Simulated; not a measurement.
Eight cases of atomisation energy with Al to Br (electronic energies, kcal/mol), geometries: B3LYP-D3(BJ)/def2-TZVP. Functionals by the program in def2-TZVPD; columns hold the difference against the high level (AFQMC by cisd_afqmc): A = CCSD(T)/CBS(cc-pV(T+d)Z,cc-pV(Q+d)Z) + [CCSDT(Q) - CCSD(T)]/cc-pV(D+d)Z + core + X2C; B = CCSD(T)/CBS(cc-pVQZ,cc-pV5Z) + [CCSDT(Q) - CCSD(T)]/cc-pVTZ; C = CCSD(T)/CBS(cc-pVTZ,cc-pVQZ) + [CCSDT(Q) - CCSD(T)]/cc-pVDZ. The cases were drawn at random from those of this class that have a high level and all functionals, leaving out states under which another spin lies or may lie. Left out are anions, K, Ca, elements past Kr, ionisation of Li, Na and Mg, pi-pi* triplets of linear molecules and other triplets made from a closed-shell parent. Runs that doubt their state, and full CI more than 15 mEh from coupled cluster, are set aside; a case stays where another high level and all functionals remain. AFQMC serves as high level only in triple zeta or larger, with a steady walk, a bar under 0.8 kcal/mol and agreement with other high levels or trials where they ran; where none ran, an unstable determinant or (outside 3d species) a high T1 diagnostic also bars it, so strongly correlated cases are thinned. No case was kept or dropped by the size of a functional's miss. Each difference is the functional minus the high level; affinities count positive where energy is released, gaps as the second state minus the first. Open shells are spin-unrestricted; no spin-orbit coupling. Correlated methods leave the cores frozen (noble-gas shells, and filled d and f shells in the p block). Rows without X2C or -DK are non-relativistic. CBS(X,Y): correlation extrapolated as X^-3, Hartree-Fock from the larger set (Q,5: extrapolated as (X+1)exp(-9√X)). A bracket is a step between two methods taken in the basis named. Functionals run without relativity, which enters their misses. 'core' is core correlation in cc-pwCVTZ (1s frozen past Ne), 'X2C' scalar relativity in cc-pVTZ-DK, both at CCSD(T). Where a partner has so few electrons that a lower coupled-cluster level is exact, that level stands in. Spin-orbit terms, left out, reach several kcal/mol for Br and I, and more for heavier atoms.

```
case                                             level  value   PBE   PBE0  CAM-B3LYP
-----------------------------------------------  -----  -----  ----  -----  ---------
GeH2BrF (SMILES [F][GeH2][Br])                       B  339.4  -4.8  -10.8       -7.9
GaNH5F (SMILES N.[F][GaH2])                          C  576.4  -5.7  -15.5       -2.7
GeH2SeBr (SMILES [GeH2][Se]Br, doublet)              C  246.6   5.8   -1.4       -6.7
SiN2H5 (SMILES N[SiH]N, doublet)                     A  619.6   7.4   -6.1        3.9
BH3S3 (SMILES SB(S)S)                                A  547.0   8.1   -1.0      -10.5
GeH2Br2 (dibromogermane, SMILES [Br][GeH2][Br])      B  295.3  -4.2   -5.7       -9.7
CH4FSi (SMILES F[CH][SiH3], doublet)                 A  526.4   5.0   -3.1        3.3
SiNH3Cl (SMILES N[SiH]Cl, doublet)                   A  441.4   4.7   -3.6       -1.1
```

Over these rows, PBE: mean +2.0, mean absolute 5.7, median absolute 5.3, largest +8.1; PBE0: mean -5.9, mean absolute 5.9, median absolute 4.6, largest -15.5; CAM-B3LYP: mean -3.9, mean absolute 5.7, median absolute 5.3, largest -10.5 kcal/mol. PBE lies above in 5 and below in 3 of the eight.
